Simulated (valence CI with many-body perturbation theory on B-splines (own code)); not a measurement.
## Isoelectronic trend, 49 electrons, In to Ac40+

Level of theory: valence CI with perturbative core correlation (CI+MBPT): three valence electrons over a frozen Dirac-Fock core [Kr] 4d10, radial functions for each j: 11 s, 11 p, 9 d, 7 f, 5 g, 2 h, 1 i, with the one-electron correlation potential Σ1, the two-electron term Σ2, the three-electron term Σ3, Breit, model QED; selected CI, second order for the rest (own B-spline code, finite nucleus). Basis and details of the method differ along the sequence, and some ions are missing.

Excitation energies in eV above the lowest level of each ion. Labels name the leading LS component, so a column can jump where levels mix; a blank means that no level of the computed list carries the label, and where several do, the lowest of them is shown. The ionisation energies from NIST are mostly theoretical or semi-empirical. By estimate, terms of the open shell hold to 2 to 4 % up to charges of about 25 and to about 1 % beyond; near the neutral end and where shells cross, configurations can be misplaced by 0.1 to 0.6 eV.

```
  Ion    Lowest level  IE (eV)  IE, NIST (eV)  4f3 4F°_3/2  4f3 4I°_9/2  4f3 4F°_5/2  4f3 4I°_13/2  4f3 4G°_5/2  4f3 4G°_7/2  4f3 2H°_11/2
   In  5s2.5p 2P°_1/2   5.7896        5.78636                                                                                             
 Te3+  5s2.5p 2P°_1/2   37.644        37.4155                                                                                             
 Cs6+  5s2.5p 2P°_1/2   83.331       82.9 ± 2                                                                                             
 Ce9+  5s2.5p 2P°_1/2   141.17      140 ± 2.2                                                                                             
Pm12+  4f.5s2 2F°_5/2   224.96       229 ± 11                     22.75                      23.45                                        
Gd15+     4f3 4I°_9/2   316.24       319 ± 16        2.694            0        3.060         1.237        4.089        4.670         3.892
Ho18+     4f3 4I°_9/2    437.4       441 ± 22        3.198            0        3.833         1.970        4.883        5.149         5.121
Yb21+     4f3 4I°_9/2   574.95       580 ± 30        3.694            0        4.712         2.932        5.725        6.325         6.581
Ta24+     4f3 4I°_9/2   728.61       750 ± 40        4.176            0        5.690         4.154        6.652        7.679         8.305
Os27+     4f3 4I°_9/2   898.18       920 ± 50        4.649            0        6.714         5.655        7.755        9.248         10.31
Au30+     4f3 4I°_9/2   1083.6      1100 ± 50        5.114            0        9.145         7.443        7.696        11.06         12.58
Pb33+     4f3 4I°_9/2   1284.7      1300 ± 60        5.571            0        10.87         9.520        8.615        13.15         15.07
Rn37+     4f3 4I°_9/2   1577.2      1590 ± 70        6.177            0        13.69         12.74        9.784        16.42         18.73
Ac40+     4f3 4I°_9/2   1814.8      1820 ± 90        6.631            0        16.23         15.52        10.64        19.28         21.79
```

Problem. Does the computed ground configuration or its J change in this range?

Solution. Yes, from 5s2.5p 2P°_1/2 in Ce9+ to 4f.5s2 2F°_5/2 in Pm12+; from 4f.5s2 2F°_5/2 in Pm12+ to 4f3 4I°_9/2 in Gd15+.

Shares of the ionisation energy in eV, for some of the ions:

```tsv
Ion	Σ1	Σ2	Σ3	Breit	QED
In	0.478	-0.251	-0.000640	-0.00610	0.00336
Cs6+	1.47	-0.474	-0.0157	-0.0660	0.00807
Pm12+	3.00	1.07	-0.0159	0.0836	0.0394
Ho18+	3.27	5.02	0.0205	0.0465	0.0293
Ta24+	3.56	5.88	0.0280	-0.0203	0.0509
Au30+	3.75	6.46	0.0350	-0.149	0.0794
Rn37+	3.89	6.96	0.0418	-0.386	0.123
```

Timing: 14 timed runs behind this took 80 s to 3.4 min of wall time each (median 2.6 min), on one thread of Arm Neoverse V1 or Intel Xeon at 2.3 GHz. The hosts were shared, so the times are rough.
